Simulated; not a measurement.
The rubidium ion Rb16+, configuration [Ar] 3d3.

Calculated with a radial shooting solver on a logarithmic mesh with Libxc functionals: Dirac Kohn-Sham, Wu-Cohen GGA, spin-unpolarised, spherical densities, finite nucleus; open shells fill j = l - 1/2 first; Fermi nuclear charge, rms radius 4.2036 fm.

Energy parts (eV):
total: -77599.171
kinetic: 79942.258
electron-nucleus: -176093.236
Hartree: 20802.364
exchange-correlation: -2250.556

Orbitals (lengths in bohr, moments of r in powers of bohr; <r^-3> diverges for s and p1/2):
| orbital | occ. | eigenvalue (eV) | <r^2> | <r> | <r^-3> |
|---|---|---|---|---|---|
| 1s1/2 | 2 | -15562.28 | 0.002189 | 0.04031 | - |
| 2s1/2 | 2 | -2543.730 | 0.03691 | 0.1769 | - |
| 2p1/2 | 2 | -2359.522 | 0.02819 | 0.1517 | - |
| 2p3/2 | 4 | -2298.437 | 0.02957 | 0.1557 | 1574 |
| 3s1/2 | 2 | -759.3135 | 0.2529 | 0.4710 | - |
| 3p1/2 | 2 | -693.9251 | 0.2459 | 0.4612 | - |
| 3p3/2 | 4 | -682.3668 | 0.2537 | 0.4686 | 301.3 |
| 3d3/2 | 3 | -574.2278 | 0.2176 | 0.4305 | 44.86 |
| 3d5/2 | 0 | -571.9427 | 0.2197 | 0.4328 | 43.36 |
| 4s1/2 | 0 | -345.5699 | 1.064 | 0.9740 | - |
| 4p1/2 | 0 | -320.9876 | 1.107 | 0.9904 | - |
| 4p3/2 | 0 | -317.5325 | 1.131 | 1.001 | 90.48 |

The highest occupied level is 3d3/2 at -574.23 eV. The density falls to 0.001 e/bohr^3 at r = 1.34 bohr. For comparison, the ionisation energy in NIST's Atomic Spectra Database is 601 eV (theoretical). In exact Kohn-Sham theory the highest level is minus the ionisation energy, but local and semilocal functionals leave it too shallow, through self-interaction and a potential that decays too fast; potentials with the right tail come closer. Summed over all electrons, <r^2> = 2.918 bohr^2, which gives a Langevin (diamagnetic) susceptibility term of -2.31 x 10^-6 cm^3/mol. The electron density at the nucleus is 5.499e+04 e/bohr^3.

Beside tabulated values, note that spin-unpolarised runs miss the spin-polarisation part of the exchange energy of open shells.

Run time: the calculation behind this took 0.06 s of wall time on one thread (processor not recorded).
